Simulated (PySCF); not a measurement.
PySCF was given this input:
```python
from pyscf import gto, scf, dft
import numpy

mol = gto.Mole()
mol.atom = '''
    C     1.65976568   -0.94200713   -0.15316346
    C     0.79434405    0.14846511    0.13409617
    O     1.20802231    1.20512703    0.61524242
    N    -0.55375410   -0.02185898   -0.12037189
    C    -1.46771921    1.00555948    0.30337301
    C    -1.12854011   -1.21496915   -0.68598781
    H     1.31825804   -1.92677478   -0.40461224
    H     2.71033890   -0.79143733    0.01272719
    H    -2.06699405    1.35635046   -0.54033177
    H    -2.13777724    0.63240220    1.08330828
    H    -0.87815217    1.83123658    0.69893060
    H    -0.57182946   -1.53955070   -1.56552403
    H    -1.15861846   -2.03536458    0.03950843
    H    -2.15022780   -0.99715512   -0.99325006
'''
mol.basis = '6-311++g**'
mol.spin = 1
mol.verbose = 4
mol.build()
print('smallest overlap eigenvalue', numpy.linalg.eigvalsh(mol.intor('int1e_ovlp'))[0])

mf = dft.UKS(mol)
mf.xc = 'pbe0'
mf = mf.density_fit(auxbasis='def2-universal-jkfit')
mf.kernel()
```

Q: What does this run give for the Mulliken (on the basis functions themselves) charges in atom order, nuclear repulsion energy, total energy, dipole moment, HOMO energy, <S^2>?

A: 
The Mulliken (on the basis functions themselves) charges in atom order is C1 -0.23, C2 0.07, O3 -0.36, N4 0.06, C5 -0.48, C6 -0.58, H7 0.16, H8 0.22, H9 0.18, H10 0.19, H11 0.21, H12 0.18, H13 0.21, H14 0.17, the nuclear repulsion energy is 242.6380 Eh and the total energy is -286.9081 Eh. The dipole moment comes out as 4.05 D and the HOMO energy comes out as -6.65 eV. The <S^2> comes out as 0.758.

These values belong to the state on which the SCF converged, which isn't shown to be the lowest.
